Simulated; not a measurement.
One change: `C[S][Zn][NH2]` becomes `C[S][Zn][Cl]`.

PBE0-D4/def2-TZVP geometries, multiplicity 1. Each molecule was computed in one conformer, which needn't be the lowest.

Scalar relativity is left out up to krypton.

```json
{"property": "LUMO energy (PBE/def2-TZVPP) / eV", "`C[S][Zn][NH2]`": "-1.29"}
{"property": "LUMO energy (ωB97M-V/def2-TZVPP) / eV", "`C[S][Zn][NH2]`": "0.99"}
{"property": "LUMO energy (PBE0/def2-TZVPP) / eV", "`C[S][Zn][NH2]`": "-0.47"}
{"property": "size of the dipole moment (PBE/def2-TZVPP) / D", "`C[S][Zn][NH2]`": "1.04"}
{"property": "zero-point energy (PBE0-D4/def2-TZVP) / kJ/mol", "`C[S][Zn][NH2]`": "167.4"}
{"property": "LUMO energy (B3LYP/def2-TZVPP) / eV", "`C[S][Zn][NH2]`": "-0.78"}
```

(1) Give the same properties after the change, and the shifts. (Estimate.)

Results:

(1) The calculation gave: 
| property | `C[S][Zn][Cl]` | shift |
| --- | --- | --- |
| LUMO energy (PBE/def2-TZVPP) / eV | -2.01 | -0.72 |
| LUMO energy (ωB97M-V/def2-TZVPP) / eV | 0.52 | -0.47 |
| LUMO energy (PBE0/def2-TZVPP) / eV | -1.15 | -0.68 |
| size of the dipole moment (PBE/def2-TZVPP) / D | 2.16 | 1.12 |
| zero-point energy (PBE0-D4/def2-TZVP) / kJ/mol | 105.6 | -61.8 |
| LUMO energy (B3LYP/def2-TZVPP) / eV | -1.45 | -0.67 |

With PBE0 the HOMO falls by 0.44 eV and the LUMO falls by 0.68 eV, so the gap narrows by about 0.24 eV. PBE moves the HOMO by -0.43 eV and ωB97M-V by -0.43 eV. The zero-point energy changes by -61.8 kJ/mol with -6 modes. Dipoles are sizes alone; their direction can turn.

B3LYP here is the variant with VWN-RPA as its local correlation; programs differ in this.

Positive LUMOs are unbound, so they and the gaps depend on the basis.

Wall-clock times of runs on species here (7 to 9 atoms): PBE0-D4/def2-TZVPP single point (2 runs), 2 to 3.1 s each; B97M-V/def2-TZVPP single point (2 runs), 4.2 to 9 s each; wB97M-V/def2-TZVPP single point (2 runs), 6 to 11 s each; PBE0-D4/def2-TZVP relaxation (2 runs), 20 to 47 s each; PBE0-D4/def2-TZVP vibrational analysis (2 runs), 54 s to 2 min each. They ran on 4 threads of Arm Neoverse V1 or Intel Xeon 6975P-C. The hosts were shared with other jobs. The program was a development build.
